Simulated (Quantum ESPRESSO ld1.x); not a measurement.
The krypton ion Kr+, configuration [Ar] 3d10 4s2 4p5 (the NIST ground configuration). Method: Dirac Kohn-Sham, BLYP, spin-unpolarised, spherical densities, point nucleus; open shells are shared between the two j in proportion to 2j + 1; speed of light set to 411.108 atomic units (3 times the physical value, a model run); computed with ld1.x of Quantum ESPRESSO 7.5.

Unscreened Slater integrals over Kohn-Sham orbitals (eV). Large and small components are both included. Empty in this configuration: 5s1/2.

\begin{tabular}{lr}
integral & value \\ \hline
F0(4p3/2,4p3/2) & 13.364 \\
F2(4p3/2,4p3/2) & 6.9506 \\
F0(4p3/2,4p1/2) & 13.379 \\
G2(4p3/2,4p1/2) & 6.9584 \\
F0(4p3/2,4s1/2) & 14.390 \\
G1(4p3/2,4s1/2) & 9.5725 \\
F0(4p3/2,3d5/2) & 17.517 \\
F2(4p3/2,3d5/2) & 3.5630 \\
G1(4p3/2,3d5/2) & 1.1632 \\
G3(4p3/2,3d5/2) & 1.0814 \\
F0(4p3/2,5s1/2) & 6.7904 \\
G1(4p3/2,5s1/2) & 0.57796 \\
F0(4p1/2,4p1/2) & 13.394 \\
F0(4p1/2,4s1/2) & 14.409 \\
G1(4p1/2,4s1/2) & 9.5960 \\
F0(4p1/2,3d5/2) & 17.553 \\
G3(4p1/2,3d5/2) & 1.0871 \\
F0(4p1/2,5s1/2) & 6.7922 \\
G1(4p1/2,5s1/2) & 0.57478 \\
F0(4s1/2,4s1/2) & 15.713 \\
F0(4s1/2,3d5/2) & 20.137 \\
G2(4s1/2,3d5/2) & 1.6283 \\
F0(4s1/2,5s1/2) & 6.9074 \\
G0(4s1/2,5s1/2) & 0.32830 \\
F0(3d5/2,3d5/2) & 45.009 \\
F2(3d5/2,3d5/2) & 21.655 \\
F4(3d5/2,3d5/2) & 13.646 \\
F0(3d5/2,5s1/2) & 7.3417 \\
G2(3d5/2,5s1/2) & 0.16034 \\
F0(5s1/2,5s1/2) & 5.4242 \\
\end{tabular}

Run time: the run behind this took 0.83 s on one thread of Intel Xeon at 2.6 GHz. The host was shared with other jobs.
